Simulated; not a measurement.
Species: Ra II. Configuration: [Rn] 7s1 (the NIST ground configuration). All-electron calculation, scalar-relativistic Kohn-Sham, PBE, spin-unpolarised, spherical densities, finite nucleus; Fermi nuclear charge, rms radius 5.7211 fm. Program: a radial shooting solver on a logarithmic mesh with Libxc functionals.

Normalised radial functions P(r) = r R(r), r in bohr:

```
   r/bohr * 7s (the largest magnitude, 0.567, reaches the edge; | marks zero)
   0.0024                             | *
 0.003305                             | *
 0.004552                             | *
 0.006268                             | *
 0.008632                             | *
  0.01189                             |*
  0.01637                             *
  0.02254                            *|
  0.03105                          *  |
  0.04275                          *  |
  0.05888                            *|
  0.08108                             | *
   0.1126                             |   *
    0.155                             | *
   0.2135                         *   |
    0.294                        *    |
   0.4048                             | *
   0.5575                             |       *
   0.7678                             |  *
    1.057                   *         |
    1.456                *            |
    2.005                             |*
    2.761                             |                  *
    3.803                             |                          *
    5.237                             |                    *
    7.212                             |        *
    9.932                             | *
    13.68                             *
```

7s: eigenvalue -7.701 eV, 6 radial nodes at r = 0.0166, 0.0678, 0.174, 0.385, 0.835, 1.99 bohr, <r> = 4.30 bohr, 90 % of the charge inside 6.18 bohr.

Cost: the calculation behind this needed 0.21 s (wall time) on one thread (processor not recorded).
